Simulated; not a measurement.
`BCS[SiH](F)Cl` + `[SiH3]N[SiH3]` → `BN([SiH3])[SiH3]` + `CS[SiH](F)Cl` at 600 K and 1 bar (ligand exchange at a B–C bond).

Isolated molecules relaxed with PBE0-D4/def2-TZVP; ΔE leaves out vibrations. CBS: MP2 limit from def2 TZ/QZ plus the TZ coupled-cluster correction, frozen cores. This one scheme is used for every species. Each species was taken in one conformer, which may not be the lowest. Close contacts that the SMILES don't draw, and that count in the energies: S···B 2.11 Å in `BCS[SiH](F)Cl`.

```tsv
species	CCSD(T)/CBS energy (Eh)	H − E (kJ/mol)	S (J/(mol·K))
`BCS[SiH](F)Cl`	-1312.41493	241.3	479.4
`[SiH3]N[SiH3]`	-637.10515	230.1	420.6
`BN([SiH3])[SiH3]`	-662.52490	273.2	451.3
`CS[SiH](F)Cl`	-1287.03339	199.5	450.0
```

H − E and S are ideal-gas, rigid-rotor, harmonic terms from PBE0-D4/def2-TZVP, for one conformer and one mirror image of each species. 1 Eh = 2625.50 kJ/mol, R = 8.31446 J/(mol·K).

Q: By hand: ΔE, ΔH, ΔS and ΔG.

A: ΔE = (-662.52490) + (-1287.03339) − (-1312.41493) − (-637.10515) = -0.03821 Eh = -100.3 kJ/mol. Δ(H − E) = 273.2 + 199.5 − 241.3 − 230.1 = 1.3, so ΔH = -99.0 kJ/mol. ΔS = 451.3 + 450.0 − 479.4 − 420.6 = 1.3 J/(mol·K). ΔG = -99.0 − 600 × (1.3)/1000 = -99.8 kJ/mol.

Q: By hand: the equilibrium constant, and the temperature at which ΔG would vanish if ΔH and ΔS stayed fixed.

A: log₁₀ K = −ΔG/(RT ln 10) = 8.7. ΔH and −TΔS have one sign here, so there is no such temperature. One of them is within its doubt of zero, so this could turn.

The number of gas molecules stays the same, so ΔS is small and ΔH decides. A doubt of 5 kJ/mol in ΔE shifts log₁₀ K by 0.4 here. Other conformers and mirror images would add mixing entropy, several J/(mol·K) or more a flexible species. Modes under 60 cm⁻¹, often nearly free rotors, make the harmonic entropy too high. These are equilibria of isolated gas molecules and say nothing of rates. Largest T1 diagnostic: 0.013 (customary marks: 0.02 for closed shells, 0.045 for open ones).

Wall-clock times of runs on species here (9 to 12 atoms): PBE0-D4/def2-TZVP relaxation (4 runs), 29 to 64 s each; PBE0-D4/def2-TZVP vibrational analysis (4 runs), 2.3 to 4.2 min each. They ran on 2 to 4 threads of Arm Neoverse N1 or Arm Neoverse V1 (where recorded). Some hosts were shared, so the times are rough. The program was a development build.
